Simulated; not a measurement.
Values are calculated unless marked as measured or tabulated.
Species: Pt+. Configuration: [Xe] 4f14 5d8.75 6p0.25 (fractional occupations, a model configuration). Code: a radial shooting solver on a logarithmic mesh with Libxc functionals. Model: scalar-relativistic Kohn-Sham, r2SCAN, spin-polarised, spherical densities, finite nucleus; open shells are filled with parallel spins first (spin-orbit coupling, left out, can overturn this in heavy ions); meta-GGA in the generalised Kohn-Sham scheme; Fermi nuclear charge, rms radius 5.427 fm.

Local quantities along the radius. ELF = 1/(1 + alpha^2) is the electron localisation function; alpha = (tau - tau_W)/tau_unif compares the Pauli kinetic energy density with that of the uniform gas (summed over spins); -r V(r) is the screened charge that the Kohn-Sham potential of spin up presents (atomic units). tau is taken from the large components.

| r (bohr) | ELF | alpha | -r V(r) |
|---|---|---|---|
| 0.001409 | 0.999 | 0.02527 | 77.36 |
| 0.001925 | 0.999 | 0.02884 | 77.10 |
| 0.002631 | 0.999 | 0.03474 | 76.75 |
| 0.003594 | 0.998 | 0.04488 | 76.28 |
| 0.00491 | 0.996 | 0.06340 | 75.64 |
| 0.006707 | 0.990 | 0.1004 | 74.80 |
| 0.009163 | 0.968 | 0.1827 | 73.69 |
| 0.01252 | 0.872 | 0.3839 | 72.26 |
| 0.0171 | 0.581 | 0.8492 | 70.30 |
| 0.02336 | 0.339 | 1.395 | 67.90 |
| 0.03192 | 0.442 | 1.124 | 64.97 |
| 0.04396 | 0.701 | 0.6527 | 61.35 |
| 0.06005 | 0.703 | 0.6494 | 56.96 |
| 0.08204 | 0.408 | 1.204 | 51.73 |
| 0.1121 | 0.438 | 1.134 | 45.98 |
| 0.1531 | 0.712 | 0.6359 | 39.75 |
| 0.2092 | 0.501 | 0.9990 | 32.88 |
| 0.2858 | 0.322 | 1.451 | 26.02 |
| 0.3904 | 0.698 | 0.6571 | 19.75 |
| 0.5334 | 0.597 | 0.8221 | 13.99 |
| 0.7286 | 0.315 | 1.475 | 9.567 |
| 0.9954 | 0.573 | 0.8630 | 6.480 |
| 1.36 | 0.618 | 0.7870 | 4.233 |
| 1.873 | 0.370 | 1.305 | 2.763 |
| 2.559 | 0.151 | 2.367 | 1.981 |
| 3.495 | 0.043 | 4.703 | 1.590 |
| 4.775 | 0.016 | 7.904 | 1.388 |
| 6.524 | 0.008 | 10.97 | 1.228 |
| 8.912 | 0.001 | 33.81 | 1.101 |

On this mesh the ELF has minima near r = 0.023, 0.096, 0.25, 0.73 bohr, which separate the shells, and maxima near 0.051 (0.74), 0.15 (0.71), 0.46 (0.70), 1.2 (0.65).

Self-consistent cycle (total energy in hartree, residual of the potential): 1: -18395.25993, 1e+01; 2: -18408.15664, 5e+00; 3: -18410.97937, 1e+00; 4: -18411.20262, 9e-01; 5: -18411.34930, 2e-02; 6: -18411.35583, 8e-03; 7: -18411.35594, 5e-03; 8: -18411.35595, 1e-03; 9: -18411.35595, 9e-05; 10: -18411.35595, 2e-05; 11: -18411.35595, 9e-07.

Timing: the run behind this took 0.36 s of wall time on one thread (processor not recorded).
